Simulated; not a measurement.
Computed with an electronic-structure code on PBE0-D4/def2-TZVP structures; ΔE is electronic, products minus reactants. CCSD(T)/CBS is the MP2 limit (def2-TZVPP, def2-QZVPP) plus CCSD(T) − MP2 in def2-TZVPP, frozen cores. This one scheme is used for every species. DFT in def2-TZVPP. B3LYP here is the variant with VWN-RPA as its local correlation; programs differ in this. def2 core potentials past Kr. For Sn outer-core shells are correlated without core-valence functions, which leaves a few kJ/mol of doubt a bond. Each species was taken in one conformer, which may not be the lowest.

Consider the formal hydrolysis of the Sn–N bond: `[CH3][Sn]([NH2])([OH])[F]` + H₂O → `[CH3][Sn]([OH])([OH])[F]` + NH₃.

Question: Is it downhill or uphill in electronic energy at CCSD(T)/CBS, and by how much? (An estimate is asked.)

Answer: the program gave: Downhill: ΔE = -5.6 kcal/mol.

Question: What do these levels give: BLYP-D4, PBE0-D4, B3LYP-D4, r2SCAN0-D4, ωB97M-V, B2PLYP, BLYP, CCSD(T)/def2-SVP, HF/def2-TZVPP, MP2/def2-QZVPP, HF/CBS(def2), CCSD/CBS(def2)? (An estimate is asked.)

Answer: The calculation gave: BLYP-D4 -7.1, PBE0-D4 -5.8, B3LYP-D4 -6.6, r2SCAN0-D4 -6.3, ωB97M-V -6.3, B2PLYP -6.9, BLYP -7.9, CCSD(T)/def2-SVP -6.7, HF/def2-TZVPP -7.0, MP2/def2-QZVPP -5.5, HF/CBS(def2) -7.2, CCSD/CBS(def2) -5.6 kcal/mol.

Largest T1 diagnostic among the species: 0.014.

At CCSD(T), def2-SVP lies −1.1 kcal/mol from the extrapolated value and def2-TZVPP −0.1 kcal/mol. From BLYP to BHLYP (50 % exact exchange), in def2-TZVPP and without D4, ΔE moves by +1.1 kcal/mol. Leaving LDA and LC-ωPBE aside and taking each functional with its dispersion term where it has one, the values, not all of them listed here, spread over 2.3 kcal/mol, from B97M-V to PBE-QIDH. LDA lies +1.1 kcal/mol from PBE without D4.

Wall-clock times of runs on species here (3 to 11 atoms): BLYP-D4/def2-TZVPP single point (4 runs), 0.2 to 2.2 s each on 2 to 4 threads; B3LYP-D4/def2-TZVPP single point (4 runs), 0.25 to 4.7 s each on 2 to 4 threads; CCSD(T)/def2-QZVPP single point (2 runs), 1.4 to 10 s each on 2 threads; CCSD(T)/def2-TZVPP single point (4 runs), 0.3 s to 5.5 min each on 2 to 4 threads. They ran on various AMD EPYC, Arm Neoverse and Intel Xeon processors (where recorded). Some hosts were shared, so the times are rough. The program was a development build.
